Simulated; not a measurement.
CnHm (charge +1): PBE0-D4/def2-TZVP single points on relaxed structures, gas phase. Each cluster is the lowest isomer that a short search found in that spin, judged at the geometry's level, and lower ones may exist. HOMO and LUMO are taken over both spins. Singlets are spin-restricted. The spins of the ions were chosen, not always searched. A dash marks a value that wasn't run or was left out as unsound. The structures are stationary points that may keep the symmetry of their start. Remarks come from the PBE and PBE0 runs and from stability tests at other levels; not every state was tested.

```json
{"species": "C2H3⁺", "atoms": "5", "state": "singlet", "geometry": "PBE0-D4/def2-TZVP", "HOMO (eV)": "-16.92", "LUMO (eV)": "-11.05", "gap (eV)": "5.87", "vertical EA (eV)": "8.49", "lowest of the spins relaxed": "singlet, of singlet/triplet/quintet", "point group (within 0.1 Å)": "C2v", "remarks": "–"}
{"species": "C4H2⁺", "atoms": "6", "state": "doublet; reduced ion singlet", "geometry": "PBE-D4/def2-TZVP", "HOMO (eV)": "-14.35", "LUMO (eV)": "-11.89", "gap (eV)": "2.46", "vertical EA (eV)": "9.70", "lowest of the spins relaxed": "–", "point group (within 0.1 Å)": "D∞h", "remarks": "–"}
{"species": "C7H5⁺", "atoms": "12", "state": "singlet", "geometry": "r2SCAN-D4/def2-SVP", "HOMO (eV)": "-12.67", "LUMO (eV)": "-8.30", "gap (eV)": "4.37", "vertical EA (eV)": "–", "lowest of the spins relaxed": "–", "point group (within 0.1 Å)": "C2v", "remarks": "restricted SCF unstable in HF"}
```

(1) Estimate the rows for C4H5⁺ (singlet, PBE-D4/def2-SVP geometry).

(1) 
```json
{"species": "C4H5⁺", "atoms": "9", "state": "singlet", "geometry": "PBE-D4/def2-SVP", "HOMO (eV)": "-15.73", "LUMO (eV)": "-7.19", "gap (eV)": "8.55", "vertical EA (eV)": "5.01", "lowest of the spins relaxed": "–", "point group (within 0.1 Å)": "–"}
```

The gap (eV) runs from 2.46 (C4H2⁺) to 8.55 (C4H5⁺). It alternates from one size to the next. The vertical EA (eV) runs from 5.01 (C4H5⁺) to 9.70 (C4H2⁺).

Wall time of the runs, where recorded: PBE0-D4/def2-TZVP single point (10 runs, 5 to 12 atoms), 0.35 to 4.3 s each; PBE-D4/def2-SVP relaxation (9 atoms), 1.8 s; PBE0-D4/def2-TZVP relaxation (5 atoms), 2 s; r2SCAN-D4/def2-SVP relaxation (12 atoms), 6 s; PBE-D4/def2-TZVP relaxation (6 atoms), 10 s. They ran on 4 threads of Arm Neoverse V2. Launch command of the longest: `dft run in.yaml --threads 4 --pin off --events-out ev --progress --plain --max-ram 3916MiB`. The times give a sense of scale, and aren't a controlled comparison. The hosts were shared, so the times are rough. The program was a development build.
